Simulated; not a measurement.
Consider the formal exchange of groups at the Si–C bond: `P[SiH2]C1CC1` + `N#[C][AlH][OH]` → `[OH][AlH][SiH2]P` + `N#CC1CC1`.

Isolated molecules relaxed with PBE0-D4/def2-TZVP; ΔE leaves out vibrations. CCSD(T)/CBS adds triple-zeta CCSD(T) − MP2 to the extrapolated MP2 energy (def2 sets, frozen cores). This one scheme is used for every species. Functionals use def2-TZVPP. HSE06 is defined as in plane-wave codes. One conformer a species, not always the lowest.

Problem. Is it downhill or uphill in electronic energy at CCSD(T)/CBS, and by how much? (An estimate is asked.)

Solution. The program gave: Uphill: ΔE = +70.2 kJ/mol.

Problem. What do these levels give: B97M-V, HSE06-D4, revPBE, r2SCANh, CAM-B3LYP, HF/def2-TZVPP? (An estimate is asked.)

Solution. Computed: B97M-V 58.6, HSE06-D4 46.1, revPBE 38.9, r2SCANh 56.5, CAM-B3LYP 62.5, HF/def2-TZVPP 70.2 kJ/mol.

Largest T1 diagnostic among the species: 0.014.

The D4 term adds +3.8 kJ/mol with B3LYP and +2.2 kJ/mol with PBE0; it sums over pairs of atoms, weighted by their polarisabilities, and B3LYP, whose exchange is more repulsive, gets the larger term. From BLYP to BHLYP (50 % exact exchange), in def2-TZVPP and without D4, ΔE moves by +11.5 kJ/mol. At CCSD(T), def2-SVP lies −9.7 kJ/mol from the extrapolated value and def2-TZVPP −1.0 kJ/mol.

B3LYP here is the variant with VWN-RPA as its local correlation; programs differ in this.

Wall times of runs on species here (6 to 14 atoms): CCSD(T)/def2-SVP single point (4 runs), 2.3 to 7.5 s each; B97M-V/def2-TZVPP single point (4 runs), 5.5 to 16 s each; PBE0-D4/def2-TZVP relaxation (4 runs), 11 s to 2.6 min each; CCSD(T)/def2-TZVPP single point (4 runs), 34 s to 14 min each. They ran on 2 to 4 threads of various Arm Neoverse and Intel Xeon processors. The hosts were shared, so the times are rough. The program was a development build.
